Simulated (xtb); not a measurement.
Al(Me)2(SMe) (C3H9AlS), SMILES C[S][Al]([CH3])[CH3]. All values are semi-empirical tight-binding results from xtb (GFN2-xTB unless named), good for trends rather than for accurate numbers. Geometry: GFN2-xTB. The structure was generated by enumeration; whether it is a known compound was not checked. The values are those of a single conformer.

Optimised geometry:

```xyz
14

Al     0.2706     0.1869     0.7572
C      0.2690    -0.8507     2.4480
H     -0.0579    -1.8802     2.2600
H     -0.4068    -0.4343     3.2014
H      1.2562    -0.9042     2.9170
C      0.9288     2.0334     0.3965
H      1.7352     2.0869    -0.3436
H      1.3321     2.4393     1.3292
H      0.1514     2.7297     0.0623
S     -0.6207    -0.9854    -0.9093
C     -0.5352     0.1738    -2.3282
H     -0.0654     1.1087    -2.0313
H     -1.5480     0.3556    -2.6741
H      0.0421    -0.3036    -3.1137
```
Charge 0, spin multiplicity 1.

For metal compounds this method's bond lengths and energies can be far off.

The orbital gap comes out as 3.79 eV. The zero-point energy is 66.7 kcal/mol and the G − E(el) at 298.15 K (modified RRHO) is 44.4 kcal/mol.

Computed atomic charges and the Wiberg bond orders between heavy atoms:
charges (e) Al1 0.31, C2 -0.22, H3 0.07, H4 0.05, H5 0.05, C6 -0.21, H7 0.05, H8 0.04, H9 0.05, S10 -0.33, C11 -0.04, H12 0.06, H13 0.05, H14 0.05. Bond orders Al1–C2 1.03, Al1–C6 1.01, Al1–S10 1.08, S10–C11 0.97.
